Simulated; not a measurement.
Program: an electronic-structure code.

Input file:

```yaml
crystal:
  periodic: [false, false, false]
  atoms:
    - { symbol: Si, position_ang: [0.029473, -0.080647, 0.04006] }
    - { symbol: O, position_ang: [0.113234, -0.057353, 1.717639] }
    - { symbol: H, position_ang: [-0.691485, -0.312935, 2.188701] }
    - { symbol: H, position_ang: [1.417127, 0.187018, -0.410009] }
    - { symbol: O, position_ang: [-0.956525, 1.139764, -0.554448] }
    - { symbol: Si, position_ang: [-2.510023, 1.463677, -1.113177] }
    - { symbol: H, position_ang: [-3.529576, 0.782612, -0.251624] }
    - { symbol: H, position_ang: [-2.716603, 2.940209, -1.059344] }
    - { symbol: H, position_ang: [-2.665869, 0.981275, -2.520148] }
    - { symbol: H, position_ang: [-0.502754, -1.392119, -0.44855] }
basis:
  gaussian: { orbitals: cc-pVDZ }
hamiltonian:
  xc: b3lyp
md:
  timestep: 1000.0
  n_steps: 25
  ensemble: nve_milne
  temperature: 1000.0
  initial_velocities: maxwell_boltzmann
  seed: 26245
```

Command:

```bash
$ dft run input.yaml --threads 1 --pin off --max-ram 2048MiB --backend cpu --events-out ev --progress --plain --runs-dir out
```

Problem. What happens when this is run, and what is wrong with the input?

Solution. The time step is many times too long. The program accepted the input, but its numbers aren't properties of this system. The run was cut off at its time limit.

```
md step     0: t =     0.00 fs  T =  1000.0 K  F+E_penalty+E_count = -19950.93043512 eV  E_kin = 1.034080 eV  conserved = -19949.89635513 eV  (23 SCF iters)
md step     1: t =  1000.00 fs  T = 13096.7 K  F+E_penalty+E_count = -19900.84830132 eV  E_kin = 13.542986 eV  conserved = -19887.30531492 eV  (3149 SCF iters)
Error: SIGTERM received: run cancelled behind 444 evaluations of the mean field
```

Run time: the B3LYP/cc-pVDZ dynamics run behind this (10 atoms in its input) was stopped at its time limit after 90 s of wall time on one thread of Intel Xeon 6975P-C (Granite Rapids), with a peak memory of 0.22 GiB. The host was shared, and the program was a development build.
